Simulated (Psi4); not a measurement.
C₃H₁₂AsIn, charge +1, doublet, geometry from GFN2-xTB (such geometries of metal compounds can be far from the true shape) (a state made from the parent by changing its charge; the spin is typed, not shown lowest) (core potentials on In); TPSS/def2-SVP in Psi4.

Here is a job for Psi4.
```
memory 2 GB

molecule {
1 2
In   -0.01769784    0.36759363    0.89775129
C     2.18799080    1.16977293    0.70122461
H     2.76210586    0.42379118    1.23999753
H     2.22758861    2.15105131    1.16173724
H     2.39608785    1.18612194   -0.36408780
C    -0.98582131   -1.25084585    2.09430197
H    -1.95685272   -1.46855813    1.64932627
H    -1.10815503   -0.91613224    3.12349966
H    -0.34276915   -2.13023535    2.05762486
C    -0.68393802    2.39536661   -0.09689251
H    -0.51177652    3.17973777    0.63233389
H    -1.73740560    2.22377920   -0.29208272
H    -0.09121499    2.51145826   -0.99882864
As   -0.10355377   -1.05252541   -1.83875029
H     0.55474527   -2.35296501   -2.13200987
H     0.36386285   -0.46921095   -3.12825232
H    -1.38113689   -1.50334922   -2.45211569
}

set {
  basis def2-svp
  reference uks
  cholesky_tolerance 1e-6
  scf_type cd
}

energy('tpss')
print_variables()
```

The log (banner, timings and long lists left out):

```
   => Loading Basis Set <=

    Name: DEF2-SVP
    Role: ORBITAL
    Keyword: BASIS

    !!!  WARNING: ECP capability is in beta. Please check occupations closely.  !!!

         ---------------------------------------------------------
                                   SCF
               by Justin Turney, Rob Parrish, Andy Simmonett
                          and Daniel G. A. Smith
                              UKS Reference
         ---------------------------------------------------------

  ==> Geometry <==

    Molecular point group: c1
    Full point group: C1

    Geometry (in Angstrom), charge = 1, multiplicity = 2:

       Center              X                  Y                   Z               Mass
    ------------   -----------------  -----------------  -----------------  -----------------
         IN          -0.007656993888     0.392769164121     0.904990536276   114.903878776000
         C            2.198031646112     1.194948464121     0.708463856276    12.000000000000
         H            2.772146706112     0.448966714121     1.247236776276     1.007825032230
         H            2.237629456112     2.176226844121     1.168976486276     1.007825032230
         H            2.406128696112     1.211297474121    -0.356848553724     1.007825032230
         C           -0.975780463888    -1.225670315879     2.101541216276    12.000000000000
         H           -1.946811873888    -1.443382595879     1.656565516276     1.007825032230
         H           -1.098114183888    -0.890956705879     3.130738906276     1.007825032230
         H           -0.332728303888    -2.105059815879     2.064864106276     1.007825032230
         C           -0.673897173888     2.420542144121    -0.089653263724    12.000000000000
         H           -0.501735673888     3.204913304121     0.639573136276     1.007825032230
         H           -1.727364753888     2.248954734121    -0.284843473724     1.007825032230
         H           -0.081174143888     2.536633794121    -0.991589393724     1.007825032230
         AS          -0.093512923888    -1.027349875879    -1.831511043724    74.921594570000
         H            0.564786116112    -2.327789475879    -2.124770623724     1.007825032230
         H            0.373903696112    -0.444035415879    -3.121013073724     1.007825032230
         H           -1.371096043888    -1.478173685879    -2.444876443724     1.007825032230

  Running in c1 symmetry.

[...]
    Radial Points          =             75
    Spherical Points       =            302
    Total Points           =         364967
    Total Blocks           =           2688
    Max Points             =            256
    Max Functions          =            156
    Weights Tolerance      =       1.00E-15

  ==> Integral Setup <==

Traceback (most recent call last):
  File "psi4", line 375, in <module>
  File "<string>", line 40, in <module>
  File "site-packages/psi4/driver/driver.py", line 533, in energy
  File "site-packages/psi4/driver/procrouting/proc.py", line 2760, in run_scf
  File "site-packages/psi4/driver/procrouting/proc.py", line 2047, in scf_helper
  File "site-packages/psi4/driver/procrouting/scf_proc/scf_iterator.py", line 82, in scf_compute_energy
  File "site-packages/psi4/driver/procrouting/scf_proc/scf_iterator.py", line 200, in scf_initialize
  File "site-packages/psi4/driver/procrouting/scf_proc/scf_iterator.py", line 128, in initialize_jk

RuntimeError:
Fatal Error: Disk algorithm for CD JK not implemented.
The most recent 5 function calls were:

psi::PsiException::PsiException(std::__cxx11::basic_string<char, std::char_traits<char>, std::allocator<char> >, char const*, int)
psi::CDJK::initialize_JK_disk()
psi::DiskDFJK::preiterations()

Printing out the relevant lines from the Psithon --> Python processed input file:
    core.IO.set_default_namespace("")
    core.set_global_option("BASIS", "def2-svp")
    core.set_global_option("REFERENCE", "uks")
    core.set_global_option("CHOLESKY_TOLERANCE", 1e-6)
    core.set_global_option("SCF_TYPE", "cd")
--> energy('tpss')
    print_variables()

!----------------------------------------------------------------------------------!
!                                                                                  !
! Fatal Error: Disk algorithm for CD JK not implemented.                           !
! The most recent 5 function calls were:                                           !
! psi::PsiException::PsiException(std::__cxx11::basic_string<char,                 !
!     std::char_traits<char>, std::allocator<char> >, char const*, int)            !
! psi::CDJK::initialize_JK_disk()                                                  !
! psi::DiskDFJK::preiterations()                                                   !
!                                                                                  !
!----------------------------------------------------------------------------------!
```

The run stopped at the integral setup, before any SCF iteration, for too little memory. Psi4 keeps Cholesky vectors in memory alone; with the 2 GB given to this job it turned to a disk algorithm, which does not exist for them. `scf_type cd` is itself a valid setting that works in most runs.
